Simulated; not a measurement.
`[AlH2][S][SnH3]` + `CCN` → `CC[NH][SnH3]` + `[AlH2][SH]`  (ligand exchange at the Sn–S bond)

Program: an electronic-structure code. Geometries: PBE0-D4/def2-TZVP. ΔE: electronic, gas phase. CCSD(T)/CBS is the MP2 limit (def2-TZVPP, def2-QZVPP) plus CCSD(T) − MP2 in def2-TZVPP, frozen cores. This one scheme is used for every species. DFT in def2-TZVPP. Elements past krypton have def2 core potentials. For Sn outer-core shells are correlated without core-valence functions, which leaves a few kJ/mol of doubt a bond. One conformer a species, not always the lowest.

| level | ΔE (eV) |
| --- | --- |
| BHLYP-D4 | 0.87 |
| SCS-MP2/def2-TZVPP | 0.77 |

**Question.** What does CCSD(T)/CBS give? (Estimate.)

**Answer.** Computed: +0.81 eV. The listed levels differ from it by 0.06, -0.04 eV.

**Question.** What do rigid-rotor, harmonic-oscillator terms from PBE0-D4/def2-TZVP frequencies (298.15 K, 1 bar) make of the CCSD(T)/CBS value? (An estimate is asked.)

**Answer.** The program gave: ΔZPE = -0.11 eV, ΔH = +0.70 eV, ΔS = -3 J/(mol·K), ΔG = +0.71 eV.

Largest T1 diagnostic among the species: 0.013.

Leaving LDA and LC-ωPBE aside and taking each functional with its dispersion term where it has one, the values, not all of them listed here, spread over 0.12 eV, from BLYP-D4 to r2SCAN0-D4. LDA lies −0.03 eV from PBE without D4. From PBE to PBE0 (25 % exact exchange), in def2-TZVPP and without D4, ΔE moves by +0.04 eV.

CCSD(T)/CBS has its own doubt, a few kJ/mol and more with outer-core shells, so smaller differences from it don't rank the levels.

Wall times of runs on species here (5 to 13 atoms): BLYP-D4/def2-TZVPP single point (4 runs), 0.95 to 2.8 s each; LC-wPBE/def2-TZVPP single point (2 runs), 3.2 to 3.6 s each; PBE0-D4/def2-TZVP relaxation (4 runs), 7.5 to 62 s each; PBE0-D4/def2-TZVP vibrational analysis (4 runs), 32 s to 3.5 min each. They ran on 2 to 4 threads of Arm Neoverse V1 or Arm Neoverse V2 (where recorded). Some hosts were shared, so the times are rough. The program was a development build.
